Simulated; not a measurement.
Results of a calculation; reference values are marked as such.
Ionisation ladder of titanium, from Ti I to Ti VI. Each ion is in the ground configuration listed by NIST, and IE = E(next ion) - E(this ion). Code: a radial shooting solver on a logarithmic mesh with Libxc functionals. Model: non-relativistic Kohn-Sham, BLYP, spin-polarised, spherical densities, point nucleus; open shells are filled with parallel spins first.

species  configuration  E (hartree)  IE, Delta-SCF (eV)  -e(HOMO) (eV)     HOMO  IE, NIST (eV)       kind  error (eV)
Ti I      [Ar] 3d2 4s2   -849.37243               6.773          4.059  4s down          6.828       exp.      -0.055
Ti II     [Ar] 3d2 4s1   -849.12354              13.946         10.734    4s up         13.576       exp.      +0.370
Ti III        [Ar] 3d2   -848.61103              27.671         20.449    3d up         27.492       exp.      +0.179
Ti IV         [Ar] 3d1   -847.59416              43.733         35.323    3d up         43.267       exp.      +0.466
Ti V              [Ar]   -845.98698              99.096         89.178       3p          99.30       exp.      -0.203
Ti VI     [Ne] 3s2 3p5   -842.34528              119.39         109.14  3p down         119.53  semi-emp.        -0.1

Reference values: NIST Atomic Spectra Database (exp. = measured, semi-emp. = semi-empirical, theory = theoretical value adopted there). The ionisation energy per charge of the ion left behind rises most, in proportion, at Ti V ([Ar]), from 10.933 to 19.819 eV. Against the entries that are not theoretical the mean signed error is +0.6 % and the largest +2.7 %. Open shells are spherical and high-spin; term and fine-structure splittings are not resolved.

Cost: 7 timed runs behind this took 0.13 to 5.2 s of wall time each (median 0.15 s), on one thread (processor not recorded).
